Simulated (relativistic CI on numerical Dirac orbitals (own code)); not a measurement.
Slater and spin-orbit integrals, Db51+

Method of calculation: Dirac-Coulomb-Breit CI, separate exchange-only KLI orbitals for each configuration, a model potential for QED, unscaled Slater integrals (own radial code, finite nucleus).

Slater integrals F^k, G^k are unscaled and averaged over j, outside the closed core [Ar] 3d10 4d10; ζ comes from projecting the Hamiltonian with its Breit term on Σ l·s of the shell.

- 4s2 4p6 4f8: F^2(4f,4f) = 415670, F^4(4f,4f) = 272430, F^6(4f,4f) = 199720, ζ(4f) = 66063 cm⁻¹; <r>(4f) = 0.2555, <r^2>(4f) = 0.07422 (bohr units).
- 4s2 4p6 4f7 5s: F^2(4f,4f) = 418030, F^4(4f,4f) = 274070, F^6(4f,4f) = 200950, ζ(4f) = 66930, G^3(4f,5s) = 57226 cm⁻¹; <r>(4f) = 0.2543, <r^2>(4f) = 0.07348, <r>(5s) = 0.448, <r^2>(5s) = 0.2245 (bohr units).
- 4s2 4p5 4f9: ζ(4p) = 2.9356e+06, F^2(4f,4f) = 415180, F^4(4f,4f) = 272080, F^6(4f,4f) = 199460, F^2(4p,4f) = 375350, G^2(4p,4f) = 297760, G^4(4p,4f) = 218150, ζ(4f) = 65542 cm⁻¹; <r>(4p) = 0.2683, <r^2>(4p) = 0.0821, <r>(4f) = 0.2557, <r^2>(4f) = 0.07437 (bohr units).

Averages of the first 5 configurations, taken without configuration mixing, which lowers the lowest level and can move excited configurations by several eV; other configurations of the list can lie among them:

```
 Configuration  Parity  States  Average energy above the lowest level (eV)
   4s2 4p6 4f8    even    3003                                        87.4
4s2 4p6 4f7 5s     odd    6864                                       570.9
   4s2 4p5 4f9    even   12012                                      1129.9
    4s 4p6 4f9     odd    4004                                      1711.4
    4p6 4f9 5s     odd    4004                                      3825.3
```

Timing: the run behind this took 1.2 s on one thread (processor not recorded).
